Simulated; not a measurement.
**Nudged elastic band run: CH₄B₂N, charge -1**

input.yaml

```yaml
crystal:
  periodic: [false, false, false]
  atoms:
    - { symbol: B, position_ang: [-0.171453, 1.289428, -0.548354] }
    - { symbol: C, position_ang: [0.15613, 0.295948, 0.621814] }
    - { symbol: B, position_ang: [0.180535, -1.272698, 0.583684] }
    - { symbol: "N", position_ang: [-0.134875, -0.259912, -0.546378] }
    - { symbol: H, position_ang: [-1.274925, 1.837259, -0.592473] }
    - { symbol: H, position_ang: [0.745, 1.885773, -1.117638] }
    - { symbol: H, position_ang: [-0.760056, -1.908966, 1.062867] }
    - { symbol: H, position_ang: [1.259642, -1.866833, 0.536477] }
total_charge: -1
basis:
  gaussian: { orbitals: def2-SVP }
hamiltonian:
  xc: r2scanh
  dispersion: d4
neb:
  order_check: false
  images: 5
  f_tol: 0.05
  max_iterations: 60
  initial_path: idpp
  final_atoms:
    - { symbol: B, position_ang: [-0.08669268, 0.8549714, -0.25968916] }
    - { symbol: C, position_ang: [-0.19191436, -0.72426546, -0.80867039] }
    - { symbol: B, position_ang: [0.18488723, -0.81483511, 0.64351747] }
    - { symbol: "N", position_ang: [-0.44436652, 0.05305989, -1.71710065] }
    - { symbol: H, position_ang: [0.9680932, 1.4635578, -0.35729284] }
    - { symbol: H, position_ang: [-1.08228304, 1.41625346, 0.17181138] }
    - { symbol: H, position_ang: [-0.68965848, -1.14771448, 1.42567644] }
    - { symbol: H, position_ang: [1.34193263, -1.10102851, 0.90174676] }
```

Command:

```bash
$ dft run input.yaml --threads 1 --pin off --max-ram 2048MiB --backend cpu --events-out ev --progress --plain --runs-dir out
```

Output, in part (warnings, iteration lines):

```
NEB end point (image 0): max|allowed force component| = 1.446e-2 eV/Å (the criterion of neb.relax_end_points is 1.000e-2)
NEB end point (image 6): max|allowed force component| = 7.169e-3 eV/Å (the criterion of neb.relax_end_points is 1.000e-2)
NEB iter   1: max|band force component| = 4.978e0 eV/Å  barrier→ = 4.5798 eV  barrier← = 5.4132 eV  Δτ_max = 0.2000 Å  (182 SCF iters)
NEB iter   2: max|band force component| = 2.555e0 eV/Å  barrier→ = 4.0385 eV  barrier← = 4.8720 eV  Δτ_max = 0.2000 Å  (154 SCF iters)
NEB iter   3: max|band force component| = 1.278e0 eV/Å  barrier→ = 3.9403 eV  barrier← = 4.7738 eV  Δτ_max = 0.2000 Å  (156 SCF iters)
NEB iter   4: max|band force component| = 3.102e0 eV/Å  barrier→ = 3.0076 eV  barrier← = 3.8411 eV  Δτ_max = 0.0999 Å  (145 SCF iters)
NEB iter   5: max|band force component| = 2.443e0 eV/Å  barrier→ = 2.7964 eV  barrier← = 3.6298 eV  Δτ_max = 0.1067 Å  (139 SCF iters)
NEB iter   6: max|band force component| = 1.416e0 eV/Å  barrier→ = 2.0932 eV  barrier← = 2.9266 eV  Δτ_max = 0.1969 Å  (149 SCF iters)
NEB iter   7: max|band force component| = 1.301e0 eV/Å  barrier→ = 1.2892 eV  barrier← = 2.1227 eV  Δτ_max = 0.1948 Å  (146 SCF iters)
NEB iter   8: max|band force component| = 1.607e0 eV/Å  barrier→ = 1.3443 eV  barrier← = 2.1777 eV  Δτ_max = 0.0988 Å  (145 SCF iters)
NEB iter   9: max|band force component| = 1.225e0 eV/Å  barrier→ = 1.4195 eV  barrier← = 2.2530 eV  Δτ_max = 0.0983 Å  (145 SCF iters)
NEB iter  10: max|band force component| = 1.234e0 eV/Å  barrier→ = 1.3825 eV  barrier← = 2.2159 eV  Δτ_max = 0.0995 Å  (143 SCF iters)
NEB iter  11: max|band force component| = 1.176e0 eV/Å  barrier→ = 1.3551 eV  barrier← = 2.1885 eV  Δτ_max = 0.1972 Å  (152 SCF iters)
NEB iter  12: max|band force component| = 2.371e0 eV/Å  barrier→ = 1.2922 eV  barrier← = 2.1256 eV  Δτ_max = 0.0997 Å  (149 SCF iters)
NEB iter  13: max|band force component| = 1.104e0 eV/Å  barrier→ = 1.1454 eV  barrier← = 1.9788 eV  Δτ_max = 0.2000 Å  (145 SCF iters)
NEB iter  14: max|band force component| = 1.938e0 eV/Å  barrier→ = 1.1275 eV  barrier← = 1.9609 eV  Δτ_max = 0.0997 Å  (145 SCF iters)
NEB iter  15: max|band force component| = 1.776e0 eV/Å  barrier→ = 0.9668 eV  barrier← = 1.8002 eV  Δτ_max = 0.1968 Å  (143 SCF iters)
NEB iter  16: max|band force component| = 1.379e0 eV/Å  barrier→ = 0.7884 eV  barrier← = 1.6218 eV  Δτ_max = 0.2000 Å  (148 SCF iters)
NEB iter  17: max|band force component| = 1.857e0 eV/Å  barrier→ = 0.7206 eV  barrier← = 1.5540 eV  Δτ_max = 0.1009 Å  (151 SCF iters)
NEB iter  18: max|band force component| = 1.020e0 eV/Å  barrier→ = 0.7573 eV  barrier← = 1.5907 eV  Δτ_max = 0.2000 Å  (139 SCF iters)
NEB iter  19: max|band force component| = 1.213e0 eV/Å  barrier→ = 1.1447 eV  barrier← = 1.9781 eV  Δτ_max = 0.1044 Å  (146 SCF iters)
NEB iter  20: max|band force component| = 1.025e0 eV/Å  barrier→ = 1.0969 eV  barrier← = 1.9303 eV  Δτ_max = 0.1004 Å  (144 SCF iters)
NEB iter  21: max|band force component| = 1.359e0 eV/Å  barrier→ = 1.0473 eV  barrier← = 1.8807 eV  Δτ_max = 0.1000 Å  (147 SCF iters)
NEB iter  22: max|band force component| = 1.295e0 eV/Å  barrier→ = 0.9926 eV  barrier← = 1.8261 eV  Δτ_max = 0.2000 Å  (144 SCF iters)
NEB iter  23: max|band force component| = 1.379e0 eV/Å  barrier→ = 1.0184 eV  barrier← = 1.8518 eV  Δτ_max = 0.1964 Å  (146 SCF iters)
NEB iter  24: max|band force component| = 1.872e0 eV/Å  barrier→ = 0.5330 eV  barrier← = 1.3664 eV  Δτ_max = 0.2000 Å  (149 SCF iters)
NEB iter  25: max|band force component| = 1.175e0 eV/Å  barrier→ = 0.0632 eV  barrier← = 0.8966 eV  Δτ_max = 0.2000 Å  (148 SCF iters)
NEB iter  26: max|band force component| = 1.406e0 eV/Å  barrier→ = 0.3163 eV  barrier← = 1.1497 eV  Δτ_max = 0.2000 Å  (143 SCF iters)
NEB iter  27: max|band force component| = 1.977e0 eV/Å  barrier→ = 0.5155 eV  barrier← = 1.3489 eV  Δτ_max = 0.2000 Å  (142 SCF iters)
NEB iter  28: max|band force component| = 2.173e0 eV/Å  barrier→ = 0.5233 eV  barrier← = 1.3568 eV  Δτ_max = 0.2000 Å  (144 SCF iters)
NEB iter  29: max|band force component| = 2.506e0 eV/Å  barrier→ = 0.4915 eV  barrier← = 1.3249 eV  Δτ_max = 0.1974 Å  (143 SCF iters)
NEB iter  30: max|band force component| = 3.304e0 eV/Å  barrier→ = 0.9131 eV  barrier← = 1.7466 eV  Δτ_max = 0.1969 Å  (147 SCF iters)
NEB iter  31: max|band force component| = 3.590e0 eV/Å  barrier→ = 1.5357 eV  barrier← = 2.3692 eV  Δτ_max = 0.2000 Å  (158 SCF iters)
NEB iter  32: max|band force component| = 3.887e0 eV/Å  barrier→ = 1.4683 eV  barrier← = 2.3017 eV  Δτ_max = 0.1996 Å  (148 SCF iters)
NEB iter  33: max|band force component| = 3.145e0 eV/Å  barrier→ = 1.3395 eV  barrier← = 2.1729 eV  Δτ_max = 0.2000 Å  (147 SCF iters)
NEB iter  34: max|band force component| = 2.311e0 eV/Å  barrier→ = 1.2036 eV  barrier← = 2.0370 eV  Δτ_max = 0.2000 Å  (142 SCF iters)
NEB iter  35: max|band force component| = 2.604e0 eV/Å  barrier→ = 1.3429 eV  barrier← = 2.1763 eV  Δτ_max = 0.2000 Å  (153 SCF iters)
NEB iter  36: max|band force component| = 2.583e0 eV/Å  barrier→ = 1.6263 eV  barrier← = 2.4597 eV  Δτ_max = 0.2000 Å  (154 SCF iters)
NEB iter  37: max|band force component| = 3.437e0 eV/Å  barrier→ = 1.8661 eV  barrier← = 2.6995 eV  Δτ_max = 0.1000 Å  (155 SCF iters)
NEB iter  38: max|band force component| = 2.909e0 eV/Å  barrier→ = 2.0142 eV  barrier← = 2.8476 eV  Δτ_max = 0.2000 Å  (145 SCF iters)
NEB iter  39: max|band force component| = 7.125e0 eV/Å  barrier→ = 3.0901 eV  barrier← = 3.9235 eV  Δτ_max = 0.1002 Å  (155 SCF iters)
NEB iter  40: max|band force component| = 3.155e0 eV/Å  barrier→ = 3.3259 eV  barrier← = 4.1593 eV  Δτ_max = 0.1982 Å  (146 SCF iters)
NEB iter  41: max|band force component| = 1.352e0 eV/Å  barrier→ = 2.8251 eV  barrier← = 3.6585 eV  Δτ_max = 0.2000 Å  (148 SCF iters)
NEB iter  42: max|band force component| = 1.307e0 eV/Å  barrier→ = 1.9052 eV  barrier← = 2.7386 eV  Δτ_max = 0.2000 Å  (146 SCF iters)
NEB iter  43: max|band force component| = 1.325e0 eV/Å  barrier→ = 1.0785 eV  barrier← = 1.9119 eV  Δτ_max = 0.0980 Å  (149 SCF iters)
NEB iter  44: max|band force component| = 9.074e-1 eV/Å  barrier→ = 0.6876 eV  barrier← = 1.5210 eV  Δτ_max = 0.1952 Å  (145 SCF iters)
NEB iter  45: max|band force component| = 1.406e0 eV/Å  barrier→ = 0.2424 eV  barrier← = 1.0758 eV  Δτ_max = 0.2000 Å  (145 SCF iters)
NEB iter  46: max|band force component| = 1.399e0 eV/Å  barrier→ = 0.1666 eV  barrier← = 1.0001 eV  Δτ_max = 0.1004 Å  (145 SCF iters)
NEB iter  47: max|band force component| = 7.409e-1 eV/Å  barrier→ = 0.1585 eV  barrier← = 0.9920 eV  Δτ_max = 0.0998 Å  (142 SCF iters)
NEB iter  48: max|band force component| = 5.763e-1 eV/Å  barrier→ = 0.1881 eV  barrier← = 1.0215 eV  Δτ_max = 0.0995 Å  (146 SCF iters)
NEB iter  49: max|band force component| = 6.627e-1 eV/Å  barrier→ = 0.3364 eV  barrier← = 1.1699 eV  Δτ_max = 0.0987 Å  (136 SCF iters)
NEB iter  50: max|band force component| = 9.544e-1 eV/Å  barrier→ = 0.4987 eV  barrier← = 1.3321 eV  Δτ_max = 0.0988 Å  (136 SCF iters)
NEB iter  51: max|band force component| = 1.114e0 eV/Å  barrier→ = 0.6003 eV  barrier← = 1.4338 eV  Δτ_max = 0.1995 Å  (139 SCF iters)
NEB iter  52: max|band force component| = 6.737e-1 eV/Å  barrier→ = 0.7245 eV  barrier← = 1.5580 eV  Δτ_max = 0.2000 Å  (139 SCF iters)
NEB iter  53: max|band force component| = 1.119e0 eV/Å  barrier→ = 0.4766 eV  barrier← = 1.3100 eV  CI = image 2  Δτ_max = 0.2000 Å  (149 SCF iters)
NEB iter  54: max|band force component| = 1.212e0 eV/Å  barrier→ = 0.3135 eV  barrier← = 1.1470 eV  CI = image 2  Δτ_max = 0.1004 Å  (143 SCF iters)
NEB iter  55: max|band force component| = 1.366e0 eV/Å  barrier→ = 0.2405 eV  barrier← = 1.0740 eV  CI = image 2  Δτ_max = 0.1976 Å  (136 SCF iters)
NEB iter  56: max|band force component| = 1.244e0 eV/Å  barrier→ = 0.2256 eV  barrier← = 1.0590 eV  CI = image 2  Δτ_max = 0.1929 Å  (138 SCF iters)
NEB iter  57: max|band force component| = 4.051e0 eV/Å  barrier→ = 0.6353 eV  barrier← = 1.4687 eV  CI = image 2  Δτ_max = 0.1011 Å  (138 SCF iters)
NEB iter  58: max|band force component| = 2.697e0 eV/Å  barrier→ = 0.4032 eV  barrier← = 1.2366 eV  CI = image 2  Δτ_max = 0.1982 Å  (142 SCF iters)
NEB iter  59: max|band force component| = 1.246e0 eV/Å  barrier→ = 0.4865 eV  barrier← = 1.3199 eV  CI = image 2  Δτ_max = 0.2000 Å  (135 SCF iters)
NEB iter  60: max|band force component| = 1.534e0 eV/Å  barrier→ = 0.3416 eV  barrier← = 1.1750 eV  CI = image 2  Δτ_max = 0.0996 Å  (142 SCF iters)
Error: NEB band did not converge after 60 iterations: max|band force component| = 1.53e0 eV/Å (threshold 5.0e-2); raise `neb.max_iterations` in a new run, which can start from the last band evaluated (`neb.initial_path`, with `crystal.atoms` and `neb.final_atoms` set to its first and last images), …
```

The run ended unconverged. The band didn't meet its force threshold, so its energies are provisional: the largest band force was still 1.53 eV/Å, and over the last iterations the top moved between 0.34 and 0.49 eV. Neighbouring images lie up to 2.2 Å apart, so the band is torn or far too coarse. Inner images lie below an end point, which means an intermediate or an end that isn't the lowest structure nearby. The orbitals stay closed-shell, which can raise the energy where a bond breaks towards radicals; this wasn't checked here. Limits of this set-up: an anion without diffuse functions, the dipole of an ion depends on the origin.

Final band (atoms are numbered from 1 in the order of the input):

| image | path coordinate (Å) | energy (eV) | B3–N4 (Å) | B1–B3 (Å) | dihedral N4–B1–C2–B3 (°) |
| --- | --- | --- | --- | --- | --- |
| 0 | 0.00 | 0.00 | 1.55 | 2.82 | 0 |
| 1 | 1.93 | -0.29 | 2.71 | 2.92 | -179 |
| 2 | 3.87 | 0.34 | 1.37 | 2.58 | -1 |
| 3 | 6.10 | -0.71 | 1.36 | 3.85 | -4 |
| 4 | 8.34 | -0.03 | 1.36 | 3.74 | -5 |
| 5 | 10.57 | 0.16 | 2.70 | 3.31 | -178 |
| 6 | 12.80 | -0.83 | 2.59 | 1.92 | -180 |

Time of the run: 18 min on 1 thread of Arm Neoverse V1, with other jobs on the host, peak memory 0.16 GiB.
